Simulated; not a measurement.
Results of a calculation; reference values are marked as such.
I2+, configuration [Kr] 4d10 5s2 5p2.75 4f0.25 (fractional occupations, a model configuration). Level of theory: Dirac Kohn-Sham, LDA (Slater exchange, VWN5 correlation), spin-unpolarised, spherical densities, finite nucleus; open shells fill j = l - 1/2 first; Fermi nuclear charge, rms radius 4.75 fm (a radial shooting solver on a logarithmic mesh with Libxc functionals).

Radial electron density D(r) = 4 pi r^2 rho(r):

r (bohr)   D(r) (e/bohr)
0.0009471          1.785
0.001294           3.061
0.001754           5.109
0.002396           8.486
0.003273           13.75
0.004436           21.30
0.00606            31.89
0.008213           44.54
0.01122            57.85
0.01533            67.54
0.02077            69.56
0.02838            64.39
0.03877            60.78
0.05255            69.39
0.07178            85.54
0.09807            85.63
0.1329             68.14
0.1816             65.51
0.2461             74.56
0.3362             53.21
0.4593             26.11
0.6225             27.12
0.8504             24.24
1.162              11.50
1.574              5.293
2.151              2.886
2.939             0.9898
3.983             0.1851
5.441            0.04062
7.374            0.01498
10.07           0.002596
13.76          0.0001218

D(r) has 4 maxima, at r = 0.0192, 0.0842, 0.242, 0.696 bohr, and minima at 0.0375, 0.160, 0.510 bohr, inside which lie 2.04, 11.21, 28.96 electrons.

The calculation behind this took 0.16 s of wall time on one thread (processor not recorded).
